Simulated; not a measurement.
Values are calculated unless marked as measured or tabulated.
Species: Ac5+. Configuration: [Hg] 6p4. Code: a radial shooting solver on a logarithmic mesh with Libxc functionals. Model: Dirac Kohn-Sham, PBE, spin-unpolarised, spherical densities, finite nucleus; open shells are shared between the two j in proportion to 2j + 1; Fermi nuclear charge, rms radius 5.6697 fm.

Normalised radial functions P(r) = r R(r) (large component), r in bohr:

r	5f5/2
0.002848	0.0000
0.003799	0.0000
0.005108	0.0000
0.006867	0.0000
0.009159	0.0001
0.01231	0.0002
0.01656	0.0006
0.02208	0.0016
0.02969	0.0044
0.03991	0.0111
0.05324	0.0263
0.07157	0.0591
0.09623	0.1205
0.1283	0.2134
0.1726	0.3269
0.232	0.4032
0.3094	0.3602
0.416	0.1384
0.5593	-0.2287
0.746	-0.5988
1.003	-0.8348
1.348	-0.8479
1.799	-0.6777
2.418	-0.4072
3.251	-0.1712
4.336	-0.0456
5.83	-0.0059

5f5/2 (empty): eigenvalue -45.519 eV, 1 radial node at r = 0.470 bohr, <r> = 1.48 bohr, 90 % of the charge inside 2.31 bohr.

Time and hardware: the calculation behind this needed 0.21 s on one thread (processor not recorded).
